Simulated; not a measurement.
Results of a calculation; reference values are marked as such.
Fm81+, 19 electrons, occupied as [Ar] 3d1. Level of theory: scalar-relativistic Kohn-Sham, exchange-only LDA, spin-polarised, spherical densities, point nucleus; open shells are filled with parallel spins first (spin-orbit coupling, left out, can overturn this in heavy ions) (a radial shooting solver on a logarithmic mesh with Libxc functionals).

Normalised radial functions P(r) = r R(r), r in bohr:

```
   r/bohr * 2p up (the largest magnitude, 4.42, reaches the edge; | marks zero)
0.0005603 *
0.0006317 *
0.0007065 *
0.0007966 *
 0.000891 |*
 0.001005 |*
 0.001124 |*
 0.001267 |*
 0.001417 |*
 0.001598 |*
 0.001787 | *
 0.002015 | *
 0.002254 | *
 0.002541 |  *
 0.002842 |  *
 0.003205 |   *
 0.003585 |    *
 0.004042 |     *
 0.004521 |      *
 0.005097 |       *
 0.005701 |         *
 0.006377 |          *
  0.00719 |            *
 0.008042 |              *
 0.009067 |                 *
  0.01014 |                    *
  0.01143 |                       *
  0.01279 |                          *
  0.01442 |                              *
  0.01613 |                                  *
  0.01819 |                                      *
  0.02034 |                                          *
  0.02293 |                                              *
  0.02565 |                                                 *
  0.02892 |                                                   *
  0.03235 |                                                     *
  0.03648 |                                                      *
   0.0408 |                                                      *
    0.046 |                                                    *
  0.05145 |                                                *
  0.05801 |                                            *
  0.06489 |                                      *
  0.07258 |                                *
  0.08183 |                          *
  0.09153 |                    *
   0.1032 |              *
   0.1154 |         *
   0.1301 |     *
   0.1456 |   *
   0.1641 | *
   0.1836 |*
    0.207 *
   0.2315 *
    0.261 *
    0.292 *
   0.3292 *
   0.3682 *
   0.4151 *
   0.4643 *
   0.5236 *
   0.5856 *
   0.6603 *
   0.7385 *
```

2p up: eigenvalue -29313 eV, 0 radial nodes, <r> = 0.0477 bohr, 90 % of the charge inside 0.0781 bohr.

Cost: the calculation behind this took 0.16 s of wall time on one thread (processor not recorded).
